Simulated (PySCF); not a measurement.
One ligand changed at a time: L-Au-X. Isolated molecules, 0 K electronic values unless said otherwise. One relaxed conformer stands for each flexible species; it need not be the lowest. Multiplicities are imposed; where one is given, others were not computed.

All values below come from PBE-D3(BJ)/def2-TZVP // PBE-D3(BJ)/def2-SVP run with PySCF. 

```json
[
 {"species": "L = CO, X = H ([Au(CO)(H)])", "HOMO–LUMO gap (eV)": "[?]", "LUMO (eV)": "-3.19", "mean distance from the central atom to its bonded neighbours (Å)": "1.798", "coordination number": "2", "charge on the central atom (Mulliken) (e)": "0.09"},
 {"species": "L = CO, X = OH ([Au(CO)(OH)])", "HOMO–LUMO gap (eV)": "[?]", "LUMO (eV)": "-3.02", "mean distance from the central atom to its bonded neighbours (Å)": "[?]", "coordination number": "2", "charge on the central atom (Mulliken) (e)": "0.30"},
 {"species": "L = CO, X = CN ([Au(CO)(CN)])", "HOMO–LUMO gap (eV)": "3.81", "LUMO (eV)": "[?]", "mean distance from the central atom to its bonded neighbours (Å)": "1.962", "coordination number": "2", "charge on the central atom (Mulliken) (e)": "0.27"},
 {"species": "L = H2O, X = F", "HOMO–LUMO gap (eV)": "3.45", "LUMO (eV)": "[?]", "mean distance from the central atom to its bonded neighbours (Å)": "2.028", "coordination number": "2", "charge on the central atom (Mulliken) (e)": "0.23"},
 {"species": "L = H2O, X = Cl ([Au(H2O)(Cl)])", "HOMO–LUMO gap (eV)": "3.17", "LUMO (eV)": "-2.70", "mean distance from the central atom to its bonded neighbours (Å)": "2.213", "coordination number": "[?]", "charge on the central atom (Mulliken) (e)": "0.16"},
 {"species": "L = H2O, X = CH3 ([Au(H2O)(CH3)])", "HOMO–LUMO gap (eV)": "3.93", "LUMO (eV)": "-1.62", "mean distance from the central atom to its bonded neighbours (Å)": "2.147", "coordination number": "2", "charge on the central atom (Mulliken) (e)": "[?]"},
 {"species": "L = H2O, X = H ([Au(H2O)(H)])", "HOMO–LUMO gap (eV)": "3.99", "LUMO (eV)": "-1.76", "mean distance from the central atom to its bonded neighbours (Å)": "1.913", "coordination number": "[?]", "charge on the central atom (Mulliken) (e)": "-0.15"},
 {"species": "L = H2O, X = OH", "HOMO–LUMO gap (eV)": "2.87", "LUMO (eV)": "-2.20", "mean distance from the central atom to its bonded neighbours (Å)": "2.061", "coordination number": "[?]", "charge on the central atom (Mulliken) (e)": "0.10"},
 {"species": "L = H2O, X = CN ([Au(H2O)(CN)])", "HOMO–LUMO gap (eV)": "[?]", "LUMO (eV)": "-2.60", "mean distance from the central atom to its bonded neighbours (Å)": "[?]", "coordination number": "2", "charge on the central atom (Mulliken) (e)": "0.15"},
 {"species": "L = CNH, X = CH3 ([Au(CNH)(CH3)])", "HOMO–LUMO gap (eV)": "3.79", "LUMO (eV)": "-2.01", "mean distance from the central atom to its bonded neighbours (Å)": "[?]", "coordination number": "2", "charge on the central atom (Mulliken) (e)": "[?]"},
 {"species": "L = CNH, X = H", "HOMO–LUMO gap (eV)": "3.86", "LUMO (eV)": "-2.22", "mean distance from the central atom to its bonded neighbours (Å)": "1.806", "coordination number": "[?]", "charge on the central atom (Mulliken) (e)": "0.03"},
 {"species": "L = CNH, X = OH ([Au(CNH)(OH)])", "HOMO–LUMO gap (eV)": "3.48", "LUMO (eV)": "-2.11", "mean distance from the central atom to its bonded neighbours (Å)": "[?]", "coordination number": "2", "charge on the central atom (Mulliken) (e)": "0.25"}
]
```

Task: Fill in the missing entries.

Result: 
- L = CO, X = H ([Au(CO)(H)]), HOMO–LUMO gap (eV): 3.63
- L = CO, X = OH ([Au(CO)(OH)]), HOMO–LUMO gap (eV): 3.36
- L = CO, X = OH ([Au(CO)(OH)]), mean distance from the central atom to its bonded neighbours (Å): 1.911
- L = CO, X = CN ([Au(CO)(CN)]), LUMO (eV): -3.95
- L = H2O, X = F, LUMO (eV): -2.59
- L = H2O, X = Cl ([Au(H2O)(Cl)]), coordination number: 2
- L = H2O, X = CH3 ([Au(H2O)(CH3)]), charge on the central atom (Mulliken) (e): -0.01
- L = H2O, X = H ([Au(H2O)(H)]), coordination number: 2
- L = H2O, X = OH, coordination number: 2
- L = H2O, X = CN ([Au(H2O)(CN)]), HOMO–LUMO gap (eV): 4.20
- L = H2O, X = CN ([Au(H2O)(CN)]), mean distance from the central atom to its bonded neighbours (Å): 2.055
- L = CNH, X = CH3 ([Au(CNH)(CH3)]), mean distance from the central atom to its bonded neighbours (Å): 2.017
- L = CNH, X = CH3 ([Au(CNH)(CH3)]), charge on the central atom (Mulliken) (e): 0.14
- L = CNH, X = H, coordination number: 2
- L = CNH, X = OH ([Au(CNH)(OH)]), mean distance from the central atom to its bonded neighbours (Å): 1.926
